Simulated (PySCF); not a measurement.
Choosing a molecule for a target property.

Each SMILES stands for a single optimised conformer of the isolated species, non-relativistic unless stated. Electronic properties by PySCF.

Dipoles, sizes and rotational constants follow the conformer. The torsions of the flexible species, by atom-mapped SMILES:
- `[CH2:1]=[P:2][CH:3]1[CH2:4][CH2:5]1`: C1–P2–C3–C4 146°
- `[CH3:1][O:2][C@@H:3]([F:4])[SiH2:5][SiH2:6][CH:7]1[CH2:8][CH2:9]1`: C1–O2–C3–F4 67°, O2–C3–Si5–Si6 -49°, C3–Si5–Si6–C7 -63°, Si5–Si6–C7–C8 -151°
- `[CH3:1][CH2:2]/[C:3]([CH3:4])=[C:5](/[CH3:6])[C:7]([CH3:8])=[S:9]`: C1–C2–C3–C4 82°, C3–C5–C7–C8 -147°
- `[S:1]=[P:2]1([n:3]2[cH:4][cH:5][cH:6][cH:7]2)[CH2:8][CH2:9][CH2:10]1`: S1–P2–N3–C4 -84°
- `[CH2:1]=[CH:2][Si@H:3]([CH3:4])[C:5]1=[CH:6][SiH2:7][CH2:8]1`: C1–C2–Si3–C4 104°, C2–Si3–C5–C6 111°
- `[CH3:1]/[C:2](=[CH:3]\[CH2:4][SiH3:5])[O:6][SiH2:7][CH2:8][F:9]`: C2–C3–C4–Si5 91°, C1–C2–O6–Si7 -10°, C2–O6–Si7–C8 -179°, O6–Si7–C8–F9 180°

Question: Wanted: HOMO energy between -7 eV and -6.2 eV (PBE0/pcSseg-1) and dipole moment above 1.2 D (PBE0/pcSseg-1), at GFN2-xTB geometries. Which candidate meets both?
A. `CO[C@@H](F)[SiH2][SiH2]C1CC1`
B. `C=C[Si@H](C)C1=C[SiH2]C1`
C. `S=P1(n2cccc2)CCC1`
D. `C(/C(=C(/C)CC)C)(C)=S`
E. `C=PC1CC1`

Answer: C. Computed values:
```
                     species  HOMO energy  dipole moment
CO[C@@H](F)[SiH2][SiH2]C1CC1     -7.81 eV         1.16 D
    C=C[Si@H](C)C1=C[SiH2]C1     -7.56 eV         0.36 D
                    C=PC1CC1     -7.14 eV         1.31 D
           S=P1(n2cccc2)CCC1     -6.53 eV         4.20 D
       C(/C(=C(/C)CC)C)(C)=S     -5.91 eV         3.34 D
```

Question: Wanted: smallest rotational constant between 0.5 GHz and 1.5 GHz (GFN2-xTB) and HOMO–LUMO gap below 6 eV (PBE0/pcSseg-1), at GFN2-xTB geometries. Which candidate meets both?
A. `CC/C(C)=C(/C)C(C)=S`
B. `CO[C@@H](F)[SiH2][SiH2]C1CC1`
C. `C=PC1CC1`
D. `C/C(=C\C[SiH3])O[SiH2]CF`

Answer: A. Computed values:
| species | smallest rotational constant | HOMO–LUMO gap |
| --- | --- | --- |
| C/C(=C\C[SiH3])O[SiH2]CF | 0.351 GHz | 6.67 eV |
| CO[C@@H](F)[SiH2][SiH2]C1CC1 | 0.585 GHz | 7.99 eV |
| CC/C(C)=C(/C)C(C)=S | 0.754 GHz | 3.84 eV |
| C=PC1CC1 | 2.310 GHz | 5.79 eV |

Time and hardware: 6 timed runs behind this (PBE0/pcSseg-1 NMR shielding; inputs of 12 to 23 atoms) needed 9.8 s to 2.5 min of wall time each (median 69 s), on one thread of various Arm Neoverse processors (where recorded). Some hosts were shared with other jobs.
